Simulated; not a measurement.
`[CH3][Hf]([F])([F])[Br]` + HCl → `[CH3][Hf]([F])([F])[Cl]` + HBr at 600 K and 1 bar (ligand exchange at the Hf–Br bond).

Gas-phase electronic energies from the program, PBE0-D4/def2-TZVP geometries. CCSD(T)/CBS is the MP2 limit (def2-TZVPP, def2-QZVPP) plus CCSD(T) − MP2 in def2-TZVPP, frozen cores. This one scheme is used for every species. def2 core potentials past Kr. For Br, Hf outer-core shells are correlated without core-valence functions, which leaves a few kJ/mol of doubt a bond. Scalar relativity is left out up to krypton.

```
                  species  CCSD(T)/CBS energy (Eh)  H − E (kJ/mol)  S (J/(mol·K))
`[CH3][Hf]([F])([F])[Br]`              -2860.91024           165.5          487.1
                      HCl               -460.38127            35.4          207.2
`[CH3][Hf]([F])([F])[Cl]`               -747.37169           165.8          475.2
                      HBr              -2573.91920            33.5          219.1
```

H − E and S are ideal-gas, rigid-rotor, harmonic terms from PBE0-D4/def2-TZVP. 1 Eh = 2625.50 kJ/mol, R = 8.31446 J/(mol·K).

Q: By hand: ΔE, ΔH, ΔS and ΔG.

A: ΔE = (-747.37169) + (-2573.91920) − (-2860.91024) − (-460.38127) = 0.00062 Eh = 1.6 kJ/mol. Δ(H − E) = 165.8 + 33.5 − 165.5 − 35.4 = -1.6, so ΔH = 0.0 kJ/mol. ΔS = 475.2 + 219.1 − 487.1 − 207.2 = 0.0 J/(mol·K). ΔG = 0.0 − 600 × (0.0)/1000 = 0.0 kJ/mol.

Q: By hand: the equilibrium constant, and the temperature at which ΔG would vanish if ΔH and ΔS stayed fixed.

A: log₁₀ K = −ΔG/(RT ln 10) = 0.0. With ΔH or ΔS at zero there is no such temperature.

TΔS isn't small against ΔH here. The sign of ΔG lies within the doubt. A doubt of 5 kJ/mol in ΔE shifts log₁₀ K by 0.4 here. These are equilibria of isolated gas molecules and say nothing of rates. Largest T1 diagnostic: 0.015 (customary marks: 0.02 for closed shells, 0.045 for open ones).

ΔS is within the doubt of such terms, so its sign, and with it that verdict, could turn.

Wall times of runs on species here (2 to 8 atoms): CCSD(T)/def2-TZVPP single point (4 runs), 0.25 s to 4.4 min each on 2 to 4 threads, plus one NVIDIA H100 GPU for one of the runs; PBE0-D4/def2-TZVP vibrational analysis (4 runs), 1.5 s to 2 min each on 2 to 4 threads, plus one NVIDIA H100 GPU for one of the runs. They ran on AMD EPYC 7B13 or AMD EPYC 7R13 (where recorded). Some hosts and some GPUs were shared, so the times are rough. The program was a development build.
